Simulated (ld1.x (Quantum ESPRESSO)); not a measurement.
# PBE PAW dataset for Fr, scalar-relativistic all-electron reference.

* Element: Fr (Z = 87)
* Generator: ld1.x (Quantum ESPRESSO) 7.5
* Type: PAW
* Functional: PBE
* Relativity: scalar-relativistic
* Frozen core: [Xe] 4f14 5d10
* Valence charge: 9
* Reference configuration: 6s2 6p6 6d1 7s0 7p0
* Partial waves: 6s (bound): rcut 2.25, rcutus 2.70 bohr; 7s (bound, empty): rcut 2.25, rcutus 2.70 bohr; 6p (bound): rcut 3.30, rcutus 3.95 bohr; 7p (bound, empty): rcut 3.30, rcutus 3.95 bohr; 6d (bound): rcut 4.15, rcutus 4.60 bohr; 6d channel at 0.6 Ry: rcut 4.15, rcutus 4.60 bohr
* Local potential: all-electron potential smoothed inside 2.10 bohr (lloc = -1)
* Core correction: Bessel-smoothed model core inside 2.65 bohr
* Augmentation charge: BESSEL, radius 2.15 bohr

All-electron outer shells of the reference configuration (PBE, scalar-relativistic, ld1.x):

```tsv
shell	level (eV)	outermost node (bohr)	outermost maximum (bohr)
5p	-144.18	0.44	0.79
5d	-58.25	0.47	0.90
6s	-29.06	0.88	1.58
6p	-12.81	1.01	1.93
7s	-2.52	2.12	4.47
7p	-0.97	2.80	7.46
6d	-0.61	1.29	4.14
```

Results:

```
Configuration tests                       : test run stopped at test 2 of 7 (negative rho)
Lowest eigenvalue of the overlap operator : -1.82 (s channel); it is negative, so in a basis up to 400 Ry S is not positive definite and the file is unfit for use
```

The ghost test of this file was not conclusive. Its overlap operator is not positive definite in a basis up to 400 Ry (lowest eigenvalue s -1.82, p -0.51, d -0.33), so the file is unfit for use: the generalised eigenproblem breaks down once the basis is large enough, and its test numbers describe a broken file.

Generation and tests took about 1.7 s on one core of a shared server CPU.
